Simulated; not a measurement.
(Me2In-mu-NHMe)2 (C₆H₂₀In₂N₂), 30 atoms. Hardware: 2 threads of AMD EPYC 7R13 on a shared host and a share (18 GiB) of an NVIDIA H100 80GB HBM3.

In the def2 sets In takes a core potential; there is no spin–orbit coupling. Correlated methods freeze 16 core orbitals; core or outer-core shells of In are correlated, in sets that lack core-valence functions. Single mean-field runs in def2-TZVP are fitted with def2-universal-jkfit.

(1) How many basis functions does each of these runs have, and roughly what does it cost? LC-ωPBE (ω = 0.10 bohr⁻¹)/def2-SVP, charge 1 doublet at the geometry of the charge 0 singlet, energy, from earlier orbitals; PBE0-D4/def2-TZVP, charge 0 singlet, energy, from earlier orbitals; LC-ωPBE (ω = 0.20 bohr⁻¹)/def2-SVP, charge 0 singlet, energy, from earlier orbitals; PBE0-D4/def2-SVP, charge 0 singlet, energy, from earlier orbitals; r2SCAN-D4/def2-TZVP, charge 0 singlet, energy and forces, from earlier orbitals; LC-ωPBE/def2-TZVP, charge 0 singlet, energy, from earlier orbitals; PBE-D4/def2-TZVP, charge 0 triplet at the geometry of the charge 0 singlet, energy, from earlier orbitals; MP2/def2-TZVP, charge 0 singlet, energy, from earlier orbitals; r2SCANh-D4/def2-TZVP, charge 0 singlet, energy, from earlier orbitals; PBE0-D4/def2-TZVP, charge 0 triplet at the geometry of the charge 0 singlet, energy; HF/STO-3G, charge 0 singlet, energy; LC-ωPBE (ω = 0.15 bohr⁻¹)/def2-SVP, charge 0 singlet, energy, from earlier orbitals.

Answers

(1) Other jobs shared the machine, so times can vary by a factor of up to 3.

```
                                                                                                                        run  functions  fitting or Cholesky vectors  wall time  peak host memory (GiB)
                                                                                        HF/STO-3G, charge 0 singlet, energy        114                         1585       16 s                    0.77
                                        LC-ωPBE (ω = 0.20 bohr⁻¹)/def2-SVP, charge 0 singlet, energy, from earlier orbitals        264                         3084       16 s                    0.94
                                                         PBE0-D4/def2-TZVP, charge 0 singlet, energy, from earlier orbitals        468                         1400       17 s                    0.95
                                        LC-ωPBE (ω = 0.15 bohr⁻¹)/def2-SVP, charge 0 singlet, energy, from earlier orbitals        264                         3084       17 s                    0.94
                                                      r2SCANh-D4/def2-TZVP, charge 0 singlet, energy, from earlier orbitals        468                         1400       18 s                       1
LC-ωPBE (ω = 0.10 bohr⁻¹)/def2-SVP, charge 1 doublet at the geometry of the charge 0 singlet, energy, from earlier orbitals        264                         3084       19 s                     1.1
                                                          PBE0-D4/def2-SVP, charge 0 singlet, energy, from earlier orbitals        264                         3186       19 s                    0.94
                                            r2SCAN-D4/def2-TZVP, charge 0 singlet, energy and forces, from earlier orbitals        468                         1400       19 s                       1
                  PBE-D4/def2-TZVP, charge 0 triplet at the geometry of the charge 0 singlet, energy, from earlier orbitals        468                         1400       19 s                     1.1
                                        PBE0-D4/def2-TZVP, charge 0 triplet at the geometry of the charge 0 singlet, energy        468                         1400       20 s                     1.1
                                                             MP2/def2-TZVP, charge 0 singlet, energy, from earlier orbitals        468                         3554       20 s                     1.1
                                                         LC-ωPBE/def2-TZVP, charge 0 singlet, energy, from earlier orbitals        468                         1400       22 s                    0.96
```
